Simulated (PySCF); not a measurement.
BrH₅N₂OSi, SMILES Br[Si](O)(N)N. Atoms are numbered in the order given.

```xyz
10

N     -1.2491     1.6702     0.7811
Si    -0.1216     0.4010     0.7466
N      1.4218     1.0462     1.0774
O     -0.7727    -0.7454     1.7509
Br     0.1904    -0.6634    -1.2232
H     -1.0530     2.5462     0.3139
H     -2.2400     1.4736     0.8496
H      2.2622     0.6123     0.7177
H      1.5834     1.5764     1.9260
H     -0.5424    -1.6537     1.5352
```
Charge 0, spin multiplicity 1.

Geometry optimised at PBE0-D3(BJ)/def2-SVP. The structure was generated by enumeration, and PubChem lists no compound with its InChIKey, so it may never have been made. Other conformers were not sampled.

All values below come from CAM-B3LYP/def2-TZVP (PySCF).

ESP charges are fitted to the potential on shells at 1.4 to 2.0 van der Waals radii. Atomic charges (e):

```csv
atom,meta-Löwdin,Mulliken,ESP fit,IAO,Löwdin
N1,-0.74,-0.60,-0.83,-0.87,-0.22
Si2,1.27,0.71,0.73,1.41,-0.38
N3,-0.75,-0.60,-0.93,-0.88,-0.24
O4,-0.76,-0.51,-0.58,-0.81,-0.11
Br5,-0.35,-0.29,-0.24,-0.35,0.11
H6,0.25,0.24,0.36,0.28,0.16
H7,0.25,0.24,0.35,0.28,0.17
H8,0.25,0.24,0.36,0.28,0.16
H9,0.24,0.24,0.41,0.28,0.16
H10,0.36,0.32,0.38,0.37,0.18
```

Computed Mayer and Wiberg (Löwdin basis) orders of the bonds:
| bond | Mayer | Wiberg |
|---|---|---|
| N1–Si2 | 1.20 | 1.55 |
| Si2–N3 | 1.20 | 1.54 |
| Si2–O4 | 1.21 | 1.64 |
| Si2–Br5 | 1.04 | 1.59 |
| N1–H6 | 0.92 | 0.95 |
| N1–H7 | 0.92 | 0.95 |
| N3–H8 | 0.92 | 0.95 |
| N3–H9 | 0.92 | 0.95 |
| O4–H10 | 0.88 | 1.02 |
